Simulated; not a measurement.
Two structures of CH3BF3, doublet, reached by relaxing down either side of one saddle point (PBE0-D4/def2-TZVP). Energies are electronic, without zero-point energy. Computed with an electronic-structure code (basis: def2-TZVPP and def2-QZVPP); correlated methods freeze the cores; orbitals are unrestricted. Extrapolation: Hartree–Fock as exp(−7.88 √X), correlation as X^−2.97. First:

```xyz
8
angstrom
H 0.2892 -0.3022 1.2930
B 0.8620 -0.4654 0.1919
C -0.6707 0.3659 -0.1795
F -1.7402 -0.3392 0.1200
F -0.5738 0.4721 -1.5024
F -0.7599 1.5690 0.3452
H 1.7704 0.2729 -0.0252
H 0.8230 -1.5731 -0.2429
```

Second:

H1  (-0.788, 0.133, 1.149)
B2  (1.689, -0.852, 0.097)
C3  (-1.113, 0.502, 0.174)
F4  (-2.308, 0.028, -0.150)
F5  (-0.239, 0.096, -0.772)
F6  (-1.153, 1.827, 0.149)
H7  (2.344, 0.119, -0.109)
H8  (1.570, -1.851, -0.538)
(Å)

(1) Which bonds change from the first to the second?

(2) Give the saddle point's structure and its height above each. (Judge from chemistry; the value comes from the calculation.)

T1 diagnostic: at most 0.016. ⟨S²⟩ of the unrestricted Hartree–Fock references: 0.75 to 0.77 (a pure state has 0.75).

Results:

(1) CH₃BF₃ ([BH3][C]([F])([F])[F]) → CHF₃ ([F][CH]([F])[F]) + BH₂; bonds formed: H1–C3; bonds broken: H1–B2, B2–C3.

(2) The calculation gives: 15.19 kcal/mol above the first and 14.88 kcal/mol above the second (CCSD(T) at an estimated basis limit (MP2 extrapolated from triple and quadruple zeta, plus CCSD(T) − MP2 in triple zeta)).
```
8
angstrom
H -0.0058 -0.2584 0.7855
B 1.1659 -0.6091 0.2766
C -0.7674 0.3694 -0.0645
F -1.9292 -0.1571 0.2920
F -0.6470 0.2876 -1.3755
F -0.7149 1.6309 0.3118
H 1.8547 0.3449 0.1261
H 1.0436 -1.6080 -0.3519
```

Labels in which every atom is bracketed show which atoms are joined, not bond orders.

For scale, one of the runs: CCSD(T)/def2-TZVPP, 197 basis functions, launched by `dft run in.yaml --threads 8 --pin off --events-out ev --progress --plain --max-ram 19148MiB`. Time: 3.2 min of wall clock on 8 CPU threads of an Arm Neoverse V1; the host was shared. Peak host memory: 7.3 GiB.
